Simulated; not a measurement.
Values are calculated unless marked as measured or tabulated.
Problem. The table gives one normalised radial function P(r) = r R(r) (large component) of Cn in [Rn] 5f14 6d10 7s2 (r in bohr). Code: a radial shooting solver on a logarithmic mesh with Libxc functionals. Model: Dirac Kohn-Sham, PBEsol, spin-unpolarised, spherical densities, finite nucleus; Fermi nuclear charge, rms radius 6.07 fm (estimated from 0.836 A^(1/3) + 0.57 fm).

r            P
0.0008552   0.0001
0.001178    0.0001
0.001622    0.0003
0.002233    0.0005
0.0031      0.0010
0.00427     0.0020
0.00588     0.0040
0.008097    0.0081
0.01124     0.0166
0.01548     0.0326
0.02132     0.0613
0.02936     0.1072
0.04075     0.1687
0.05612     0.2177
0.07729     0.1992
0.1064      0.0542
0.1478     -0.1873
0.2035     -0.2969
0.2802     -0.0643
0.3859      0.3404
0.5357      0.3810
0.7377     -0.1264
1.016      -0.7011
1.399      -0.8796
1.942      -0.6741
2.675      -0.3723
3.683      -0.1505
5.072      -0.0426
7.041      -0.0072
9.697      -0.0007

Which n and l does it have? It may be an empty orbital.

Solution. n = 6, l = 2: the number of nodes gives n - l - 1 = 3, the rise at small r points to l (for j = l - 1/2 the large component starts outside the nucleus as r^gamma with gamma = sqrt(l^2 - (Z/c)^2) = 1.83 and the r^(l+1) term takes over further out; the orbital of l - 1 with the same j starts with the same power, but with a larger coefficient, and does not steepen), and the extent must fit the shell. The curve is that of 6d3/2; the two j differ most near the nucleus, where j = l - 1/2 has the larger amplitude, and in heavy atoms j = l - 1/2 is also the more compact. 6d3/2: eigenvalue -10.197 eV, 3 radial nodes at r = 0.115, 0.295, 0.692 bohr, <r> = 1.67 bohr, 90 % of the charge inside 2.53 bohr.

Run time: the calculation behind this needed 0.31 s of wall time on one thread of Arm Neoverse N1. The host was shared with other jobs, which can slow a run.
